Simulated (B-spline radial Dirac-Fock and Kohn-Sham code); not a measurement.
**Cross section and asymmetry of the 5d3/2 subshell of Fr⁵⁺**

System: Fr⁵⁺, [Xe] 4f14 5d10 6s2 6p2. The computed 5d3/2 threshold is 122.8 eV; without correlation, outer thresholds are uncertain by 1 to 2 eV. With an open shell the threshold is an average over the terms of the final ion.

Model: the independent-particle Dirac-Slater model, thresholds from Dirac-Fock. Program: an atomic code on a B-spline grid. Interchannel coupling and autoionising resonances are not included, so magnitudes near threshold are approximate.

```
kinetic energy (eV)  σ (Mb)      β
                1.5    1.36   0.71
                2.3    1.32   0.79
                3.7    1.26   0.89
                5.7    1.17   1.01
                9.0    1.03   1.16
               14.0   0.858   1.34
               21.9   0.671   1.55
               34.2   0.447   1.75
               53.5   0.251   1.79
               83.7   0.125   1.24
              130.9  0.0755  -0.20
              204.6  0.0713  -0.76
              319.9  0.0754  -0.24
```

The cross section has a minimum of 0.070 Mb near 164 eV kinetic energy, a Cooper minimum, where a dipole matrix element changes sign; it needs a radial node in the bound orbital. It is largest at the lowest energy, 1.36 Mb. β ranges from -0.76 (at 204.6 eV) to 1.81.

Run: 11 s of CPU time on 1 thread of Neoverse-N1 (shared host), peak memory 0.43 GiB.
